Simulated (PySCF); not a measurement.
Ranking problems on computed properties.

Species are written as SMILES; each is one conformer at its optimised geometry, gas phase, non-relativistic unless stated. Electronic properties by PySCF.

The conformers computed, where there is a choice (atom-mapped SMILES and torsion angles):
- `[F:1][CH2:2][C@@H:3]1[CH:4]=[C:5]([Cl:6])[C@@H:7]([CH2:8][F:9])[O:10]1`: F1–C2–C3–C4 -73°, C5–C7–C8–F9 -83°
- `[CH3:1][CH2:2][CH2:3][CH2:4][P@:5]([CH3:6])(=[O:7])[OH:8]`: C1–C2–C3–C4 -178°, C2–C3–C4–P5 -178°, C3–C4–P5–C6 -179°, H–O8–P5–C4 124°
- `[CH3:1][C@@H:2]([SiH2:3][PH2:4])[SiH2:5][C:6]([F:7])([F:8])[F:9]`: C1–C2–Si3–P4 180°, C1–C2–Si5–C6 -54°, C2–Si5–C6–F7 -167°, H–P4–Si3–C2 -100°, H–P4–Si3–C2 167°
- `[CH3:1][CH:2]([CH3:3])[P@@:4]1(=[S:5])[CH:6]=[C:7]1[C:8]([F:9])([F:10])[F:11]`: C1–C2–P4–S5 61°, C6–C7–C8–F9 118°
- `[CH2:1]=[CH:2][C@H:3]1[SiH2:4][C@H:5]([SiH3:6])[SiH2:7]1`: C1–C2–C3–Si4 127°
- `[CH3:1][C:2](=[O:3])[CH:4]=[C:5]([CH3:6])[CH3:7]`: C1–C2–C4–C5 -173°
- `[CH3:1][C@@H:2]([C:3]#[N:4])[C@@H:5]([F:6])[CH2:7][C:8]([F:9])([F:10])[F:11]`: C1–C2–C5–F6 62°, C2–C5–C7–C8 168°, C5–C7–C8–F9 -57°
- `[CH2:1]=[C:2]([F:3])[Si:4]1([O:5][CH:6]=[O:7])[SiH2:8][O:9][SiH2:10]1`: C1–C2–Si4–O5 1°, C2–Si4–O5–C6 179°, Si4–O5–C6–O7 0°

The conformers of `CCCPCCCO` aren't listed.

(1) Rank by dipole moment, highest first (PBE0/pcSseg-1 at GFN2-xTB geometries).
A. `CC(C)[P@@]1(=S)C=C1C(F)(F)F`
B. `CCCC[P@](C)(=O)O`
C. `FC(F)(F)C#CC1C[SiH2]C1`
D. `C1[C@@H](CF)O[C@@H](C=1Cl)CF`
E. `C[C@@H]([SiH2]P)[SiH2]C(F)(F)F`
F. `C=C[C@H]1[SiH2][C@H]([SiH3])[SiH2]1`

(2) Rank by HOMO–LUMO gap, highest first (PBE0/pcSseg-1 at GFN2-xTB geometries).
A. `C=C[C@H]1[SiH2][C@H]([SiH3])[SiH2]1`
B. `C1[P@@](C=1C(F)(F)F)(C(C)C)=S`
C. `C[C@@H]([SiH2]P)[SiH2]C(F)(F)F`
D. `C[C@@H](C#N)[C@@H](F)CC(F)(F)F`
E. `CC(=O)C=C(C)C`
F. `CCCPCCCO`
G. `CCCC[P@](C)(=O)O`
H. `C([C@@H]1C(=C[C@H](O1)CF)Cl)F`

(3) By how much do the two ends of that ranking differ?

(4) Rank by HOMO energy, highest first (PBE0/pcSseg-1 at GFN2-xTB geometries).
A. `C=C(F)[Si]1(OC=O)[SiH2]O[SiH2]1`
B. `C[C@@H](C#N)[C@@H](F)CC(F)(F)F`
C. `FC(F)(F)C#CC1C[SiH2]C1`
D. `CC(C)[P@@]1(=S)C=C1C(F)(F)F`
E. `[C@H]1([SiH2][C@H]([SiH2]1)[SiH3])C=C`

(5) Rank by smallest rotational constant, lowest first (GFN2-xTB).
A. `C=C(F)[Si]1(OC=O)[SiH2]O[SiH2]1`
B. `FC(F)(F)C#CC1C[SiH2]C1`
C. `O[P@@](CCCC)(C)=O`
D. `CC(=O)C=C(C)C`
E. `C1[P@](=S)(C(C)C)C=1C(F)(F)F`

## Answers

(1) A (4.24 D), C (4.04 D), B (2.55 D), E (2.21 D), D (1.08 D), F (0.45 D).

(2) D (10.04 eV), G (8.81 eV), C (7.73 eV), F (7.09 eV), H (6.92 eV), A (6.38 eV), E (5.68 eV), B (5.26 eV).

(3) By 4.78 eV, between `C[C@@H](C#N)[C@@H](F)CC(F)(F)F` and `CC(C)[P@@]1(=S)C=C1C(F)(F)F`.

(4) E (-6.75 eV), D (-6.93 eV), A (-7.48 eV), C (-8.24 eV), B (-9.76 eV).

(5) B (0.405 GHz), E (0.486 GHz), A (0.559 GHz), C (0.736 GHz), D (1.286 GHz).

Run times: 10 timed runs behind this (PBE0/pcSseg-1 NMR shielding; inputs of 17 to 23 atoms) took 31 s to 2.7 min of wall time each (median 76 s), on one thread of various AMD EPYC, Arm Neoverse and Intel Xeon processors (where recorded). Some hosts were shared, so the times are rough.
